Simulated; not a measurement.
```yaml
crystal:
  periodic: [false, false, false]
  atoms:
    - {symbol: O, position_ang: [-1.318783, 1.498633, -1.251388]}
    - {symbol: Ga, position_ang: [0.027088, 0.394420, 0.319276]}
    - {symbol: C, position_ang: [0.647375, -1.215293, 0.212644]}
    - {symbol: S, position_ang: [1.148567, -2.039916, 1.159113]}
    - {symbol: H, position_ang: [-1.459678, 1.996006, -1.043213]}
    - {symbol: H, position_ang: [0.781504, 1.564383, 1.533087]}
    - {symbol: H, position_ang: [0.226761, -1.806206, -0.864253]}
basis:
  gaussian: {orbitals: x2c-TZVPPall}
hamiltonian: {xc: {name: B2GP-PLYP}, pseudopotentials: {relativity: scalar}}
accuracy: high
output: {forces: true}
```

```sh
$ dft run in.yaml --threads 2 --pin off --events-out ev --progress --plain --max-ram 4352MiB
```

Output, abridged:

```
Functional definition: B2GP-PLYP
3149 factors; integrals over basis functions are off by at most 6.3e-8 eV
mean field evaluation 1: about -66836.3343 eV, gradient 7.7e1 eV
mean field evaluation 2: about -66836.5282 eV, gradient 7.7e1 eV
mean field evaluation 4: about -66844.6829 eV, gradient 2.7e1 eV
mean field evaluation 8: about -66846.7602 eV, gradient 1.2e0 eV
mean field evaluation 16: about -66846.7929 eV, gradient 7.4e-3 eV
mean field evaluation 32: about -66846.7929 eV, gradient 1.5e-7 eV
mean field -66846.79291055 eV, -2456.5743290790 hartree, gradient 5.6e-8 eV, S^2 0.000000; 0 other end points of the search recorded, 0 dependent functions left out
16 core orbitals not correlated: weight in the atoms' cores, before any rotation towards them, 1.000 or more for the frozen orbitals, at most 0.000 for the correlated occupied ones
reference -66846.79292975 eV, -2456.5743297846 hartree; 16, 16 occupied and 162, 162 virtual orbitals, 3149 factors
second order -25.35235655 eV of doubles, -0.00000000 eV of singles
Total energy: -66855.91977811 eV, -2456.9097352755 hartree
Relativity: scalar
Atom 0 at    -1.318783     1.498633    -1.251388 Å, force    29.677747  -100.062496   -38.814383 eV/Å
Atom 1 at     0.027088     0.394420     0.319276 Å, force    -2.211061     9.415211    -0.205975 eV/Å
Atom 2 at     0.647375    -1.215293     0.212644 Å, force    -8.381323     4.843032   -18.362588 eV/Å
Atom 3 at     1.148567    -2.039916     1.159113 Å, force     8.569178   -12.527443    15.552001 eV/Å
Atom 4 at    -1.459678     1.996006    -1.043213 Å, force   -27.551484    97.953427    41.315403 eV/Å
Atom 5 at     0.781504     1.564383     1.533087 Å, force    -1.256880    -1.445013    -1.519387 eV/Å
Atom 6 at     0.226761    -1.806206    -0.864253 Å, force     1.153824     1.823283     2.034929 eV/Å
Dipole moment:     0.293648    -0.485332     0.451950 e Å
```

Hardware: 2 threads of an Intel Xeon Platinum 8488C on a shared host. Wall time 44 s, peak host memory 1 GiB.
